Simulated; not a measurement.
The fermium ion Fm+, configuration [Hg] 5f14 6p4 7s1 (not the ground configuration).

Calculated with a radial shooting solver on a logarithmic mesh with Libxc functionals: Dirac Kohn-Sham, PW91, spin-unpolarised, spherical densities, finite nucleus; open shells fill j = l - 1/2 first; Fermi nuclear charge, rms radius 5.89 fm (estimated from 0.836 A^(1/3) + 0.57 fm).

Energy parts (hartree):
total: -34882.2149
kinetic: 44891.6669
electron-nucleus: -92060.9786
Hartree: 12850.7549
exchange-correlation: -563.6581

Orbitals (lengths in bohr, moments of r in powers of bohr):
orbital  occ.  eigenvalue (hartree)       <r^4>
1s1/2       2             -5223.919   1.242e-07
2s1/2       2             -1008.059  0.00001608
2p1/2       2             -976.5112   8.901e-06
2p3/2       4             -761.6136  0.00001967
3s1/2       2             -261.0443   0.0005711
3p1/2       2             -246.2481   0.0004747
3p3/2       4             -195.6617   0.0008435
3d3/2       4             -172.3094   0.0005219
3d5/2       6             -162.5880   0.0006112
4s1/2       2             -69.61004     0.01113
4p1/2       2             -62.69314     0.01105
4p3/2       4             -48.96206     0.01838
4d3/2       4             -38.02186     0.01836
4d5/2       6             -35.58381     0.02099
4f5/2       6             -21.16383     0.01954
4f7/2       8             -20.48680     0.02081
5s1/2       2             -16.01185      0.1819
5p1/2       2             -13.14861      0.2099
5p3/2       4              -9.60035      0.3560
5d3/2       4              -5.41148      0.5553
5d5/2       6              -4.88995      0.6500
6s1/2       2              -2.37456       4.722
6p1/2       2              -1.54046       7.874
6p3/2       2              -1.02447       17.21
5f5/2       6              -0.37604       7.386
7s1/2       1              -0.35540       291.4
5f7/2       8              -0.30915       10.21
6d3/2       0              -0.24587       209.8
6d5/2       0              -0.22488       275.8
7p1/2       0              -0.22481       740.5
7p3/2       0              -0.18339        1322

The highest occupied level is 5f7/2 at -8.412 eV. The electron density at the nucleus is 1.218e+07 e/bohr^3. The density falls to 0.001 e/bohr^3 at r = 4.43 bohr.

Run time: the run behind this took 0.32 s (wall time) on one thread (processor not recorded).
